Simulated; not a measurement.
Insertion of a multiple bond into an element–hydrogen or element–carbon bond (the π bond opens)

Start structure (C3H9NSi, closed shell), relaxed at PBE0-D4/def2-TZVP:

Si1  (-0.582, -0.129, 1.491)
C2  (-0.419, -1.968, 1.234)
H3  (-1.471, 0.488, 0.466)
H4  (-1.157, 0.185, 2.828)
H5  (0.741, 0.552, 1.402)
N6  (0.856, -0.783, -1.892)
C7  (0.758, 0.362, -1.861)
C8  (0.633, 1.804, -1.813)
H9  (0.005, -2.171, 0.248)
H10  (-1.394, -2.456, 1.302)
H11  (0.235, -2.407, 1.991)
H12  (-0.414, 2.090, -1.931)
H13  (0.990, 2.173, -0.851)
H14  (1.219, 2.260, -2.612)
(Å)

The step: CH₆Si ([CH3][SiH3]) + C₂H₃N (CC#N) → C₃H₉NSi (CC(C)=N[SiH3]); bonds formed: Si1–N6, C2–C7; bonds broken: Si1–C2. Basis: def2-TZVPP and def2-QZVPP; cores frozen in the correlated methods. Extrapolation: Hartree–Fock as exp(−7.88 √X), correlation as X^−2.97. Energies below are by CCSD(T) at an estimated basis limit (MP2 extrapolated from triple and quadruple zeta, plus CCSD(T) − MP2 in triple zeta).

(1) What are the electronic barrier and the energy of the step, from the start structure to the end structure? (To be estimated.)

T1 diagnostic: at most 0.015.

Answers

(1) Computed: Barrier 3.355 eV; step energy -0.425 eV (downhill); reverse barrier, their difference, 3.780 eV. Barrier and step energy count from the start structure, the reverse barrier from the end structure.

The saddle point: One imaginary mode of 803i cm⁻¹.
```
  pair  start (Å)  saddle (Å)  end (Å)
Si1–N6       3.73        2.03     1.72
 C2–C7       4.05        2.05     1.50
Si1–C2       1.86        2.27     3.33
```

Zero-point energy (harmonic, PBE0-D4): ZPE is 2.917 eV at the start and 2.947 eV at the saddle, so the barrier goes from 3.355 to 3.385 eV.

Labels in which every atom is bracketed show which atoms are joined, not bond orders.

For scale, one of the runs: CCSD(T)/def2-TZVPP, 292 basis functions, launched by `dft run in.yaml --threads 8 --pin off --events-out ev --progress --plain --max-ram 19148MiB`. The run took 89 s on 8 CPU threads of an Intel Xeon Platinum 8488C (shared host), with 9.4 GiB of host memory at its peak.
